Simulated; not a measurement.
## Nudged elastic band run: Cl2F2H4OPTa

The input (input.yaml):

```yaml
crystal:
  periodic: [false, false, false]
  atoms:
    - { symbol: Ta, position_ang: [-0.243959, -0.26695, -0.103644] }
    - { symbol: F, position_ang: [1.357121, -1.131388, -0.597223] }
    - { symbol: O, position_ang: [0.467172, 0.159367, 1.565001] }
    - { symbol: H, position_ang: [0.763259, 0.548392, 2.368579] }
    - { symbol: F, position_ang: [-0.675453, -0.273473, -1.948847] }
    - { symbol: Cl, position_ang: [-1.85841, 1.479899, 0.129189] }
    - { symbol: Cl, position_ang: [-1.50933, -2.117363, 0.472607] }
    - { symbol: P, position_ang: [1.291493, 1.942025, -1.133687] }
    - { symbol: H, position_ang: [1.618785, 3.014108, -0.289583] }
    - { symbol: H, position_ang: [0.680105, 2.621347, -2.194215] }
    - { symbol: H, position_ang: [2.547816, 1.653335, -1.685277] }
basis:
  gaussian: { orbitals: def2-SVP }
hamiltonian:
  xc: hf
neb:
  order_check: false
  images: 7
  f_tol: 0.05
  max_iterations: 60
  final_atoms:
    - { symbol: Ta, position_ang: [-0.3869842, 0.29445835, -0.18659821] }
    - { symbol: F, position_ang: [1.77483015, -0.8498369, -0.7935904] }
    - { symbol: O, position_ang: [0.43070281, 0.52542917, 1.46476503] }
    - { symbol: H, position_ang: [1.01372177, 0.59872857, 2.200484] }
    - { symbol: F, position_ang: [-0.63164527, 0.04794044, -2.04519489] }
    - { symbol: Cl, position_ang: [-2.33131216, 1.43925722, 0.2007898] }
    - { symbol: Cl, position_ang: [-0.81021224, -2.00793058, 0.14908467] }
    - { symbol: P, position_ang: [1.29790409, 2.06862653, -1.09530688] }
    - { symbol: H, position_ang: [0.48380329, 2.73096691, -2.03325379] }
    - { symbol: H, position_ang: [1.26702003, 3.03515686, -0.0694473] }
    - { symbol: H, position_ang: [2.33077073, -0.25349758, -1.20883202] }
  initial_path:
    images:
      - { positions_ang: [[-0.243959, -0.26695, -0.103644], [1.357121, -1.131388, -0.597223], [0.467172, 0.159367, 1.565001], [0.763259, 0.548392, 2.368579], [-0.675453, -0.273473, -1.948847], [-1.85841, 1.479899, 0.129189], [-1.50933, -2.117363, 0.472607], [1.291493, 1.942025, -1.133687], [1.618785, 3.014108, -0.289583], [0.680105, 2.621347, -2.194215], [2.547816, 1.653335, -1.685277]] }
      - { positions_ang: [[-0.18218395, -0.19235233, -0.06130326], [1.58276756, -0.87615065, -0.50487856], [0.41679688, 0.13535214, 1.69083396], [0.57311119, 0.20353583, 2.39070149], [-0.56851281, -0.20485636, -1.92355263], [-1.66669517, 1.6706442, 0.14040086], [-1.46869254, -2.09459623, 0.4233126], [1.18529462, 2.03992973, -1.17901942], [1.68127209, 2.75424179, -0.78093056], [0.45174448, 2.69548988, -2.14487015], [2.43369664, 1.49806101, -1.46779432]] }
      - { positions_ang: [[-0.12040891, -0.11775467, -0.01896252], [1.80841412, -0.62091331, -0.41253412], [0.36642176, 0.11133729, 1.81666692], [0.38296338, -0.14132035, 2.41282398], [-0.46157262, -0.13623972, -1.89825827], [-1.47498034, 1.8613894, 0.15161272], [-1.42805508, -2.07182946, 0.3740182], [1.07909625, 2.13783445, -1.22435184], [1.74375919, 2.49437559, -1.27227812], [0.22338396, 2.76963275, -2.09552531], [2.31957729, 1.34278703, -1.25031164]] }
      - { positions_ang: [[-0.05863386, -0.043157, 0.02337823], [2.03406068, -0.36567596, -0.32018968], [0.31604664, 0.08732243, 1.94249988], [0.19281557, -0.48617652, 2.43494646], [-0.35463243, -0.06762308, -1.8729639], [-1.2832655, 2.0521346, 0.16282458], [-1.38741763, -2.04906269, 0.3247238], [0.97289787, 2.23573918, -1.26968426], [1.80624628, 2.23450938, -1.76362567], [-0.00497656, 2.84377563, -2.04618046], [2.20545793, 1.18751304, -1.03282896]] }
      - { positions_ang: [[0.00314119, 0.03144066, 0.06571897], [2.25970724, -0.11043861, -0.22784525], [0.26567152, 0.06330758, 2.06833284], [0.00266776, -0.8310327, 2.45706895], [-0.24769224, 0.00099356, -1.84766954], [-1.09155067, 2.2428798, 0.17403644], [-1.34678017, -2.02629593, 0.27542939], [0.8666995, 2.3336439, -1.31501668], [1.86873338, 1.97464318, -2.25497323], [-0.23333708, 2.9179185, -1.99683562], [2.09133858, 1.03223906, -0.81534628]] }
      - { positions_ang: [[-0.09439016, 0.09719509, 0.00263967], [2.13848797, -0.29528819, -0.36928153], [0.30692934, 0.17883798, 1.91744089], [0.25543126, -0.47359238, 2.39292271], [-0.3436805, 0.01273028, -1.89705087], [-1.40149104, 2.04197416, 0.18072478], [-1.21263819, -2.02170459, 0.24384321], [0.97450064, 2.26738956, -1.26008923], [1.52250086, 2.16372411, -2.19954337], [0.1417522, 2.94722809, -1.51498854], [2.15119662, 0.7108049, -0.91371772]] }
      - { positions_ang: [[-0.19192151, 0.16294951, -0.06043962], [2.01726869, -0.48013776, -0.51071782], [0.34818717, 0.29436837, 1.76654894], [0.50819477, -0.11615206, 2.32877647], [-0.43966875, 0.024467, -1.94643221], [-1.71143142, 1.84106851, 0.18741312], [-1.0784962, -2.01711325, 0.21225703], [1.08230179, 2.20113521, -1.20516178], [1.17626833, 2.35280504, -2.14411351], [0.51684148, 2.97653768, -1.03314146], [2.21105465, 0.38937074, -1.01208915]] }
      - { positions_ang: [[-0.28945286, 0.22870393, -0.12351892], [1.89604942, -0.66498733, -0.65215411], [0.38944499, 0.40989877, 1.61565698], [0.76095827, 0.24128825, 2.26463024], [-0.53565701, 0.03620372, -1.99581355], [-2.02137179, 1.64016287, 0.19410146], [-0.94435422, -2.01252191, 0.18067085], [1.19010294, 2.13488087, -1.15023433], [0.83003581, 2.54188598, -2.08868365], [0.89193075, 3.00584727, -0.55129438], [2.27091269, 0.06793658, -1.11046059]] }
      - { positions_ang: [[-0.3869842, 0.29445835, -0.18659821], [1.77483015, -0.8498369, -0.7935904], [0.43070281, 0.52542917, 1.46476503], [1.01372177, 0.59872857, 2.200484], [-0.63164527, 0.04794044, -2.04519489], [-2.33131216, 1.43925722, 0.2007898], [-0.81021224, -2.00793058, 0.14908467], [1.29790409, 2.06862653, -1.09530688], [0.48380329, 2.73096691, -2.03325379], [1.26702003, 3.03515686, -0.0694473], [2.33077073, -0.25349758, -1.20883202]] }
```

Launched with:

```bash
$ dft run input.yaml --threads 4 --pin off --max-ram 5120MiB --backend cpu --events-out ev --progress --plain --runs-dir out
```

Output, in part (warnings, iteration lines, the closing report on the highest movable image, with atoms numbered from 0):

```
NEB end point (image 0): max|allowed force component| = 2.375e-2 eV/Å (the criterion of neb.relax_end_points is 1.000e-2)
NEB end point (image 8): max|allowed force component| = 2.940e-2 eV/Å (the criterion of neb.relax_end_points is 1.000e-2)
NEB iter   1: max|band force component| = 8.040e1 eV/Å  barrier→ = 27.3707 eV  barrier← = 25.5882 eV  Δτ_max = 0.2000 Å  (476 SCF iters)
NEB iter   2: max|band force component| = 3.048e1 eV/Å  barrier→ = 9.5787 eV  barrier← = 7.7962 eV  Δτ_max = 0.2000 Å  (324 SCF iters)
NEB iter   3: max|band force component| = 1.754e1 eV/Å  barrier→ = 5.6746 eV  barrier← = 3.8921 eV  Δτ_max = 0.2000 Å  (309 SCF iters)
NEB iter   4: max|band force component| = 7.791e0 eV/Å  barrier→ = 3.6406 eV  barrier← = 1.8581 eV  Δτ_max = 0.2000 Å  (307 SCF iters)
NEB iter   5: max|band force component| = 3.054e0 eV/Å  barrier→ = 3.5107 eV  barrier← = 1.7282 eV  Δτ_max = 0.2000 Å  (288 SCF iters)
NEB iter   6: max|band force component| = 3.786e0 eV/Å  barrier→ = 3.3800 eV  barrier← = 1.5975 eV  Δτ_max = 0.1023 Å  (293 SCF iters)
NEB iter   7: max|band force component| = 1.538e0 eV/Å  barrier→ = 3.1910 eV  barrier← = 1.4085 eV  Δτ_max = 0.2000 Å  (288 SCF iters)
NEB iter   8: max|band force component| = 1.519e0 eV/Å  barrier→ = 2.7023 eV  barrier← = 0.9198 eV  Δτ_max = 0.1994 Å  (299 SCF iters)
NEB iter   9: max|band force component| = 2.468e0 eV/Å  barrier→ = 2.3213 eV  barrier← = 0.5388 eV  Δτ_max = 0.1014 Å  (292 SCF iters)
NEB iter  10: max|band force component| = 9.816e-1 eV/Å  barrier→ = 2.3044 eV  barrier← = 0.5219 eV  Δτ_max = 0.2000 Å  (293 SCF iters)
NEB iter  11: max|band force component| = 4.695e-1 eV/Å  barrier→ = 2.2713 eV  barrier← = 0.4888 eV  CI = image 5  Δτ_max = 0.2000 Å  (287 SCF iters)
NEB iter  12: max|band force component| = 1.890e0 eV/Å  barrier→ = 2.3544 eV  barrier← = 0.5719 eV  CI = image 5  Δτ_max = 0.1006 Å  (289 SCF iters)
NEB iter  13: max|band force component| = 2.302e0 eV/Å  barrier→ = 2.4294 eV  barrier← = 0.6469 eV  CI = image 5  Δτ_max = 0.2000 Å  (291 SCF iters)
NEB iter  14: max|band force component| = 2.290e0 eV/Å  barrier→ = 2.5793 eV  barrier← = 0.7968 eV  CI = image 5  Δτ_max = 0.2000 Å  (288 SCF iters)
NEB iter  15: max|band force component| = 1.884e0 eV/Å  barrier→ = 2.7888 eV  barrier← = 1.0063 eV  CI = image 5  Δτ_max = 0.2000 Å  (287 SCF iters)
NEB iter  16: max|band force component| = 1.143e0 eV/Å  barrier→ = 2.9619 eV  barrier← = 1.1794 eV  CI = image 5  Δτ_max = 0.1993 Å  (282 SCF iters)
NEB iter  17: max|band force component| = 8.070e-1 eV/Å  barrier→ = 3.1144 eV  barrier← = 1.3319 eV  CI = image 5  Δτ_max = 0.1966 Å  (289 SCF iters)
NEB iter  18: max|band force component| = 6.288e-1 eV/Å  barrier→ = 2.9856 eV  barrier← = 1.2031 eV  CI = image 5  Δτ_max = 0.1997 Å  (287 SCF iters)
NEB iter  19: max|band force component| = 6.000e-1 eV/Å  barrier→ = 2.8559 eV  barrier← = 1.0734 eV  CI = image 5  Δτ_max = 0.2000 Å  (286 SCF iters)
NEB iter  20: max|band force component| = 5.328e-1 eV/Å  barrier→ = 2.8155 eV  barrier← = 1.0330 eV  CI = image 5  Δτ_max = 0.1019 Å  (285 SCF iters)
NEB iter  21: max|band force component| = 2.561e-1 eV/Å  barrier→ = 2.7400 eV  barrier← = 0.9575 eV  CI = image 5  Δτ_max = 0.1010 Å  (288 SCF iters)
NEB iter  22: max|band force component| = 5.479e-1 eV/Å  barrier→ = 2.6893 eV  barrier← = 0.9068 eV  CI = image 5  Δτ_max = 0.0504 Å  (288 SCF iters)
NEB iter  23: max|band force component| = 2.282e-1 eV/Å  barrier→ = 2.6700 eV  barrier← = 0.8875 eV  CI = image 5  Δτ_max = 0.1010 Å  (289 SCF iters)
NEB iter  24: max|band force component| = 2.901e-1 eV/Å  barrier→ = 2.6315 eV  barrier← = 0.8490 eV  CI = image 5  Δτ_max = 0.1009 Å  (285 SCF iters)
NEB iter  25: max|band force component| = 2.668e-1 eV/Å  barrier→ = 2.6112 eV  barrier← = 0.8287 eV  CI = image 5  Δτ_max = 0.1008 Å  (285 SCF iters)
NEB iter  26: max|band force component| = 3.451e-1 eV/Å  barrier→ = 2.5636 eV  barrier← = 0.7811 eV  CI = image 5  Δτ_max = 0.1014 Å  (288 SCF iters)
NEB iter  27: max|band force component| = 3.741e-1 eV/Å  barrier→ = 2.4811 eV  barrier← = 0.6986 eV  CI = image 5  Δτ_max = 0.1008 Å  (288 SCF iters)
NEB iter  28: max|band force component| = 3.495e-1 eV/Å  barrier→ = 2.3810 eV  barrier← = 0.5985 eV  CI = image 5  Δτ_max = 0.1005 Å  (287 SCF iters)
NEB iter  29: max|band force component| = 2.828e-1 eV/Å  barrier→ = 2.3217 eV  barrier← = 0.5392 eV  CI = image 5  Δτ_max = 0.1017 Å  (287 SCF iters)
NEB iter  30: max|band force component| = 2.478e-1 eV/Å  barrier→ = 2.3057 eV  barrier← = 0.5232 eV  CI = image 5  Δτ_max = 0.1010 Å  (287 SCF iters)
NEB iter  31: max|band force component| = 3.836e-1 eV/Å  barrier→ = 2.2987 eV  barrier← = 0.5162 eV  CI = image 5  Δτ_max = 0.0504 Å  (288 SCF iters)
NEB iter  32: max|band force component| = 2.619e-1 eV/Å  barrier→ = 2.2959 eV  barrier← = 0.5134 eV  CI = image 5  Δτ_max = 0.0502 Å  (290 SCF iters)
NEB iter  33: max|band force component| = 1.387e-1 eV/Å  barrier→ = 2.2927 eV  barrier← = 0.5102 eV  CI = image 5  Δτ_max = 0.0501 Å  (291 SCF iters)
NEB iter  34: max|band force component| = 1.482e-1 eV/Å  barrier→ = 2.2901 eV  barrier← = 0.5076 eV  CI = image 5  Δτ_max = 0.0250 Å  (293 SCF iters)
NEB iter  35: max|band force component| = 6.983e-2 eV/Å  barrier→ = 2.2890 eV  barrier← = 0.5065 eV  CI = image 5  Δτ_max = 0.0422 Å  (300 SCF iters)
NEB iter  36: max|band force component| = 6.200e-2 eV/Å  barrier→ = 2.2884 eV  barrier← = 0.5059 eV  CI = image 5  Δτ_max = 0.0250 Å  (295 SCF iters)
NEB iter  37: max|band force component| = 5.614e-2 eV/Å  barrier→ = 2.2882 eV  barrier← = 0.5057 eV  CI = image 5  Δτ_max = 0.0502 Å  (296 SCF iters)
NEB iter  38: max|band force component| = 8.856e-2 eV/Å  barrier→ = 2.2880 eV  barrier← = 0.5055 eV  CI = image 5  Δτ_max = 0.0250 Å  (294 SCF iters)
NEB iter  39: max|band force component| = 3.596e-2 eV/Å  barrier→ = 2.2879 eV  barrier← = 0.5054 eV  CI = image 5  Δτ_max = 0.0000 Å  (603 SCF iters)
Total energy: -43314.88171060 eV, -1591.7925429832 hartree
Atom 0 at    -0.428736     0.190291    -0.079654 Å, force     0.002155     0.000834     0.006654 eV/Å
Atom 1 at     1.323136    -0.741373    -0.942584 Å, force     0.005846     0.006114    -0.001680 eV/Å
Atom 2 at     0.566372     0.355334     1.479343 Å, force     0.002348    -0.001032    -0.004564 eV/Å
Atom 3 at     1.204739     0.462523     2.163144 Å, force    -0.003406     0.000235     0.001186 eV/Å
Atom 4 at    -0.974709     0.224206    -1.888822 Å, force     0.000306     0.001294    -0.000569 eV/Å
Atom 5 at    -2.152100     1.574786     0.584328 Å, force    -0.001625     0.000854    -0.001288 eV/Å
Atom 6 at    -1.228105    -1.977422     0.275271 Å, force     0.001394     0.000585     0.000286 eV/Å
Atom 7 at     1.355755     1.878436    -1.152091 Å, force    -0.000109    -0.004212    -0.003056 eV/Å
Atom 8 at     2.028472     2.781303    -0.323431 Å, force    -0.000579     0.000404     0.001572 eV/Å
Atom 9 at     0.939557     2.644114    -2.242942 Å, force     0.000157     0.002796     0.000946 eV/Å
Atom 10 at     1.804218     0.237100    -1.289662 Å, force    -0.006488    -0.007873     0.000515 eV/Å
Dipole moment:     0.732484     0.591858     0.429371 e Å
```

The run converged. The profile has 2 maxima (images 5, 7) with wells between them (image 6): this band takes more than one step, which may be the mechanism or a detour left from its start path. A vibrational analysis at the climbing image gives one clearly imaginary mode, 1503i cm⁻¹: a first-order saddle point. The orbitals stay closed-shell, which can raise the energy where a bond breaks towards radicals; this wasn't checked here.

Final band (atoms are numbered from 1 in the order of the input):

| image | path coordinate (Å) | energy (kJ/mol) | P8–H11 (Å) | F2–H11 (Å) |
| --- | --- | --- | --- | --- |
| 0 | 0.00 | 0.0 | 1.40 | 3.22 |
| 1 | 0.44 | 2.4 | 1.40 | 2.91 |
| 2 | 0.87 | 11.5 | 1.40 | 2.56 |
| 3 | 1.31 | 38.3 | 1.40 | 2.14 |
| 4 | 1.74 | 119.2 | 1.46 | 1.65 |
| 5 | 2.18 | 220.8 | 1.71 | 1.14 |
| 6 | 4.59 | 174.6 | 4.10 | 0.91 |
| 7 | 7.01 | 181.4 | 3.85 | 0.91 |
| 8 | 9.43 | 172.0 | 2.54 | 0.91 |

The run took 11 min on 4 threads of Arm Neoverse V1, with other jobs on the host, peak memory 0.48 GiB.
